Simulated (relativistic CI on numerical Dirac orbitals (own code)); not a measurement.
Radial parameters of Hs¹⁷⁺

Computed by Dirac-Coulomb-Breit CI, KLI orbitals optimised for each configuration, a model potential for QED, unscaled Slater integrals (own radial code, finite nucleus).

Slater integrals F^k, G^k are unscaled and averaged over j, outside the closed core [Xe] 4f14 5d10 6p6; ζ comes from projecting the Hamiltonian with its Breit term on Σ l·s of the shell.

- 5f⁵6s²: F^2(5f,5f) = 147280, F^4(5f,5f) = 99596, F^6(5f,5f) = 74643, ζ(5f) = 13084 cm⁻¹; <r>(5f) = 0.6941, <r^2>(5f) = 0.5502 (bohr units).
- 5f⁷: F^2(5f,5f) = 145910, F^4(5f,5f) = 98595, F^6(5f,5f) = 73851, ζ(5f) = 12745 cm⁻¹; <r>(5f) = 0.7007, <r^2>(5f) = 0.561 (bohr units).
- 5f⁶6s: F^2(5f,5f) = 146590, F^4(5f,5f) = 99096, F^6(5f,5f) = 74248, ζ(5f) = 12914, G^3(5f,6s) = 57930 cm⁻¹; <r>(5f) = 0.6974, <r^2>(5f) = 0.5555, <r>(6s) = 0.9186, <r^2>(6s) = 0.9355 (bohr units).

Averages of the first 8 configurations, taken without configuration mixing, which lowers the lowest level and can move excited configurations by several eV; other configurations of the list can lie among them:

| Configuration | Parity | States | Average energy above the lowest level (eV) |
| --- | --- | --- | --- |
| 5f⁵6s² | odd | 2002 | 20.8 |
| 5f⁷ | odd | 3432 | 103.3 |
| 5f⁶6s | even | 6006 | 60.9 |
| 5f⁴6s²7s | even | 2002 | 184.8 |
| 5f⁶7s | even | 6006 | 261.8 |
| 5f⁴6s²7p | odd | 6006 | 216.6 |
| 5f³6s²7s² | odd | 364 | 358.0 |
| 5f⁵7s² | odd | 2002 | 429.3 |

The run behind this took 1.5 s (wall time) on one thread (processor not recorded).
